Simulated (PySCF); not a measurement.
**Telling isomers of C$_{5}$H$_{11}$FO$_{2}$Si apart by NMR**

Rapidly exchanging positions averaged, non-relativistic Hamiltonian, no solvent, one computed conformer. GFN2-xTB structure; NMR shieldings at PBE0/pcSseg-1/GIAO; PySCF 2.14.0 with density-fitted response routines.

Referencing at the same level of theory: 1H (σref 31.72) and 13C (σref 186.93) vs TMS. Splittings of carbon signals by F and P are missing where no couplings were computed. Where no couplings were computed, multiplicities follow the n + 1 count of equivalent neighbours, and m marks all less simple cases (inequivalent or close neighbours, rings, F or P nearby). Shifts are as computed. Against solution values, carbons near 30 ppm lie about +3 ppm off and those near 130 ppm about +5 ppm. Of 1211 compounds with measured shifts, 218 miss one by over three times the rms of a fit or turn the order of signals round; such compounds aren't used in these exercises. OH and NH positions are gas-phase values without hydrogen bonding to other molecules.

(1) Tabulate the signals of `CO/C=C(/C)O[SiH2]CF`, `C/C(=C/CO)O[SiH2]CF`, `CO/C=C(/CCF)[SiH2]O`, `CC(C)OC(=O)[SiH2]CF`, `CO[Si](F)(OC)C1CC1` and their relative energies.

(2) What is the quickest way to tell CO/C=C(/CCF)[SiH2]O from CO[Si](F)(OC)C1CC1?

(3) What is the quickest way to tell CO/C=C(/C)O[SiH2]CF from CO/C=C(/CCF)[SiH2]O?

(4) What is the quickest way to tell CO/C=C(/C)O[SiH2]CF from CC(C)OC(=O)[SiH2]CF?

Answers

(1) 
```json
{"SMILES": "CO/C=C(/C)O[SiH2]CF", "carbon types": "1×C 1×CH 1×CH2 2×CH3", "δC": "144.6, 132.9, 78.6, 60.4, 19.6", "δH": "5.53 (s, 1H), 5.24 (m, 2H), 4.80 (m, 2H), 3.60 (s, 3H), 1.70 (s, 3H)", "E rel. (kcal/mol)": "83.6"}
{"SMILES": "C/C(=C/CO)O[SiH2]CF", "carbon types": "1×C 1×CH 2×CH2 1×CH3", "δC": "156.9, 118.8, 83.4, 61.5, 23.5", "δH": "5.29 (t, 1H), 5.09 (m, 2H), 5.00 (m, 2H), 4.48 (d, 2H), 1.98 (s, 3H), 0.60 (br s, 1H)", "E rel. (kcal/mol)": "77.4"}
{"SMILES": "CO/C=C(/CCF)[SiH2]O", "carbon types": "1×C 1×CH 2×CH2 1×CH3", "δC": "168.1, 112.0, 84.6, 60.1, 33.8", "δH": "6.73 (s, 1H), 5.27 (s, 2H), 4.50 (m, 2H), 3.79 (s, 3H), 2.45 (br s, 1H), 1.97 (m, 2H)", "E rel. (kcal/mol)": "70.3"}
{"SMILES": "CC(C)OC(=O)[SiH2]CF", "carbon types": "1×C 1×CH 1×CH2 2×CH3", "δC": "186.4, 76.9, 69.0, 23.7", "δH": "5.34 (sept, 1H), 5.25 (m, 2H), 4.49 (m, 2H), 1.30 (d, 6H)", "E rel. (kcal/mol)": "71.0"}
{"SMILES": "CO[Si](F)(OC)C1CC1", "carbon types": "1×CH 2×CH2 2×CH3", "δC": "53.2, 1.2, -6.3", "δH": "3.95 (s, 6H), 0.47 (m, 2H), 0.31 (m, 2H), -0.54 (m, 1H)", "E rel. (kcal/mol)": "0.0"}
```

Energies are electronic energies at PBE0/pcSseg-1 on these geometries, without zero-point or thermal terms, each for the one conformer computed, which needn't be the lowest.

(2) Count the carbon signals: 5 against 3. The first has an alkene carbon bearing oxygen (CH) at 168.1 ppm, the second a three-membered-ring carbon (CH) at -6.3 ppm. Their most deshielded carbons lie at 168.1 and 53.2 ppm. In the proton spectra the most deshielded non-exchanging signals are 6.73 (s, 1H) and 3.95 (s, 6H).

(3) Both give the same number of carbon signals, but DEPT or the intensities differ. The first has an allylic methyl carbon (CH3) at 19.6 ppm, the second an allylic sp3 CH2 at 33.8 ppm. Their most deshielded carbons lie at 144.6 and 168.1 ppm. In the proton spectra the most deshielded non-exchanging signals are 5.53 (s, 1H) and 6.73 (s, 1H).

(4) Count the carbon signals: 5 against 4. The first has an alkene carbon bearing oxygen (CH) at 132.9 ppm, the second an sp3 CH bonded to O at 69.0 ppm. Their most deshielded carbons lie at 144.6 and 186.4 ppm.

Time and hardware: 5 timed runs behind this (PBE0/pcSseg-1 NMR shielding; inputs of 20 atoms) took 34 to 90 s of wall time each (median 50 s), on one thread of various Arm Neoverse processors. The hosts were shared with other jobs.
